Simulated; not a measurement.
PBE against PBE0 for SiH2(Me)2. Each level is taken at its own relaxed geometries (where no basis is named, def2-TZVP; DFT functionals carry a dispersion term only where D3 is named).

The structure compared is the lowest at PBE0 among those that both levels reach and that pass the checks made (modes over 15 cm⁻¹, clear bonding, no singlet with degenerate open orbitals and, where defined, T1 under 0.022 for singlets or 0.03 for open shells and <S²> within 0.1 of the pure value). Its geometry at PBE0:

```xyz
11

Si     0.0472    -0.5497    -0.4680
C      1.4700     0.5888    -0.0364
C     -1.5129    -0.0907     0.4605
H      0.4216    -1.9565    -0.1443
H     -0.2117    -0.4862    -1.9353
H      1.2309     1.6255    -0.2868
H      2.3733     0.3103    -0.5842
H      1.6969     0.5433     1.0317
H     -2.3344    -0.7620     0.2000
H     -1.8237     0.9297     0.2222
H     -1.3574    -0.1526     1.5406
```
Charge 0, spin multiplicity 1.

| quantity | PBE | r2SCAN | B3LYP (VWN5) | PBE0 | PBE − PBE0 |
|---|---|---|---|---|---|
| mean C–H bond of the singlet (Å) | 1.100 | 1.093 | 1.093 | 1.093 | +0.007 |
| mean C–Si bond of the singlet (Å) | 1.884 | 1.872 | 1.880 | 1.873 | +0.011 |
| mean Si–H bond of the singlet (Å) | 1.500 | 1.490 | 1.487 | 1.491 | +0.009 |
| highest mode of the singlet (cm⁻¹) | 3055 | 3117 | 3098 | 3136 | -81 |
| harmonic zero-point energy of the singlet (kcal/mol) | 54.90 | 56.29 | 56.35 | 56.46 | -1.56 |

Singlets are unrestricted at PBE, r2SCAN, B3LYP (VWN5), PBE0. Only some starts were tried; other isomers or loose complexes may lie lower. Multiplicity 3 is left out (loose pieces at PBE0). Multiplicity 5 is left out (unconverged or unlike at the two levels, or too high above the lowest end found). Modes are matched by rank, not by symmetry. 

PBE0 is itself an approximate functional, so these are differences between two approximations. Differences are taken before rounding.
Bonds are judged by distance (1.2 times the sum of covalent radii, 1.32 for bridging hydrogen, 1.5 where pieces are held stiffly; atoms across a flat four-ring of two O, N, S or halogen bridges, and doubly bridged s-block atoms, are not joined).
